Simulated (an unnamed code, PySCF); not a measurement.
This PySCF input computes a CCSD(T)/cc-pVDZ energy:

```python
from pyscf import gto, scf, mp, cc as ccmod

mol = gto.M(
    atom='''
    N    -0.00019178    0.02806202   -0.31964963
    O     1.09765687   -0.02347822    0.13820486
    O    -1.09748907   -0.00107604    0.14148857
    ''',
    basis='cc-pvdz',
    charge=0,
    spin=1,
    verbose=4,
)

mf = scf.UHF(mol)
mf.conv_tol = 1e-10
mf.max_cycle = 100
mf.kernel()
mo, _, stable, _ = mf.stability(return_status=True)
if not stable:
    mf.kernel(mf.make_rdm1(mo, mf.mo_occ))
mp2 = mp.MP2(mf, frozen=3).run()
cc = ccmod.CCSD(mf, frozen=3)
cc.max_cycle = 100
cc.kernel()
et = cc.ccsd_t()
print(f'E(CCSD(T)) = {cc.e_tot + et:.9f}')
```

Question: Write the same calculation for the unnamed code and say what it gives.

Answer: 
Unnamed-code input:
```yaml
crystal:
  periodic: [false, false, false]
  atoms:
    - {symbol: N, position_ang: [-0.00019178, 0.02806202, -0.31964963]}
    - {symbol: O, position_ang: [1.09765687, -0.02347822, 0.13820486]}
    - {symbol: O, position_ang: [-1.09748907, -0.00107604, 0.14148857]}
basis:
  gaussian:
    orbitals: cc-pVDZ
magnetization: {spin_polarized: true, initial_magnetization: 1}
correlation: {method: ccsd_t, electrons: outside_noble_gas}
```
It gives -204.60367 Eh, and PySCF -204.60367 Eh, a difference of 0.00 mEh, from the treatment of integrals.
